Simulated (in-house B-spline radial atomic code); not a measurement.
# Ionising Cf with different functionals

Computed with a radial B-spline atomic code at the basis-set limit: four-component Dirac-Coulomb Hamiltonian, Fermi nucleus of rms radius 5.84348 fm, spin-restricted, spherical fractional occupations for the functionals. The ionisation energy is the difference of two self-consistent energies, [Rn] 5f10 7s2 → [Rn] 5f10 7s1, without Breit or QED terms; ε is the level of the shell that loses the electron (mean over j).

Hybrids are left out here: with spherical fractional occupations of an open shell their exact exchange keeps a self-interaction that integer-occupation calculations don't have.

```
           method  rung  ΔSCF (eV)  -ε(7s) (eV)
         LDA VWN5   LDA          ?            ?
 relativistic LDA   LDA       6.83         4.16
         LDA PW92   LDA       6.86         4.18
LDA exchange-only   LDA       5.96         3.33
              PBE   GGA       6.60         3.98
           PBEsol   GGA          ?            ?
             BLYP   GGA       6.59         3.90
             RPBE   GGA       6.48         3.90
             PW91   GGA       6.65         4.03
             BP86   GGA       6.79         4.15
             AM05   GGA       6.57         3.94
             OLYP   GGA       6.21         3.62
```

(1) What does PBEsol give?

(2) What does LDA VWN5 give?

(3) How do they compare with the NIST value?

Results:

(1) ΔSCF 6.63 eV, and -ε(7s) = 4.01 eV.

(2) ΔSCF 6.86 eV, and -ε(7s) = 4.18 eV.

(3) NIST lists 6.282 eV (measured, ground level to ground level). Errors run from -0.32 to +0.58 eV; OLYP is closest (-0.08 eV), but part of that can be cancellation, since the calculations leave out Breit-QED terms, spin polarisation, the choice among j levels, multiplet and fine-structure energies.

Run times: 12 timed runs behind this needed 3.3 to 3.8 s of wall time each (median 3.5 s), on one thread (processor not recorded).
